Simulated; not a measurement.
Values are calculated unless marked as measured or tabulated.
Question: These are the eigenvalues of the occupied orbitals of an atom or ion with whole-number occupations (hartree). Code: a radial shooting solver on a logarithmic mesh with Libxc functionals. Model: Dirac Kohn-Sham, LDA (Slater exchange, Perdew-Wang correlation), spin-unpolarised, spherical densities, finite nucleus; Fermi nuclear charge, rms radius of each element as measured or else 0.836 A^(1/3) + 0.57 fm.

| orbital | eigenvalue |
|---|---|
| 1s1/2 | -7561.646 |
| 2s1/2 | -1557.702 |
| 2p1/2 | -1523.499 |
| 2p3/2 | -1059.211 |
| 3s1/2 | -420.5867 |
| 3p1/2 | -402.6677 |
| 3p3/2 | -289.8913 |
| 3d3/2 | -260.5982 |
| 3d5/2 | -242.0127 |
| 4s1/2 | -122.2956 |
| 4p1/2 | -113.2553 |
| 4p3/2 | -80.82921 |
| 4d3/2 | -66.50096 |
| 4d5/2 | -61.42649 |
| 4f5/2 | -42.64809 |
| 4f7/2 | -41.14124 |
| 5s1/2 | -33.17377 |
| 5p1/2 | -29.02758 |
| 5p3/2 | -19.51725 |
| 5d3/2 | -13.41497 |
| 5d5/2 | -12.09624 |
| 6s1/2 | -7.03040 |
| 6p1/2 | -5.46220 |
| 5f5/2 | -4.82894 |
| 5f7/2 | -4.53604 |
| 6p3/2 | -3.31544 |
| 6d3/2 | -1.44116 |
| 6d5/2 | -1.24320 |
| 7s1/2 | -1.11307 |
| 7p1/2 | -0.71336 |
| 7p3/2 | -0.42510 |
| 6f5/2 | -0.01961 |

Which element is it, and in what charge state? The configuration may be excited. Open shells, if any, fill j = l - 1/2 first.

Answer: Z = 115, moscovium, charge 0: Mc in [Rn] 5f14 6d8 7s2 7p3 6f2. The list shows which subshells hold electrons but not how many an open one holds; the 1s level, -7561.6 hartree, gives Z - s = 123.0 by -(Z - s)^2/2, which with screening and relativity narrows Z to a few neighbours, and the depths of the outer levels then fix element, charge and occupations together.

Cost: the run behind this took 0.35 s of wall time on one thread of Arm Neoverse N1. The host was shared, so the time is rough.
